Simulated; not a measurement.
Reactions of C₃H₆Cl₂ (`CCC(Cl)Cl`).

Program: an electronic-structure code. Geometries: PBE0-D4/def2-TZVP. ΔE: electronic, gas phase. CCSD(T)/CBS is the MP2 limit (def2-TZVPP, def2-QZVPP) plus CCSD(T) − MP2 in def2-TZVPP, frozen cores. This one scheme is used for every species. def2 core potentials past Kr. For Sn outer-core shells are correlated without core-valence functions, which leaves a few kJ/mol of doubt a bond. Each species was taken in one conformer, which may not be the lowest.

Q: Order these by ΔE at CCSD(T)/CBS, lowest first. (Best estimate.)
A. `CCC(Cl)Cl` + H₂ → `CC(Cl)Cl` + CH₄
B. `CCC(Cl)Cl` + difluoromethane → `FC(F)C(Cl)Cl` + ethane
C. `CCC(Cl)Cl` + `O[SiH2]S[SiH2]Cl` → `CO[SiH2]S[SiH2]Cl` + `CC(Cl)Cl`
D. `CCC(Cl)Cl` + `[CH3][SnH3]` → `CC[CH2][SnH3]` + `ClCCl`
E. `CCC(Cl)Cl` + `[NH2][SnH3]` → `C[NH][SnH3]` + `CC(Cl)Cl`

A: A (-66.1 kJ/mol), B (+7.0 kJ/mol), D (+28.6 kJ/mol), E (+44.9 kJ/mol), C (+61.6 kJ/mol).

Largest T1 diagnostic: 0.013, for `[NH2][SnH3]`.

Wall times of runs on species here: PBE0-D4/def2-TZVP vibrational analysis (11 runs), 0.15 s to 2.7 min each. They ran on 2 to 4 threads of various Arm Neoverse processors (where recorded). Some shared hosts; development build.
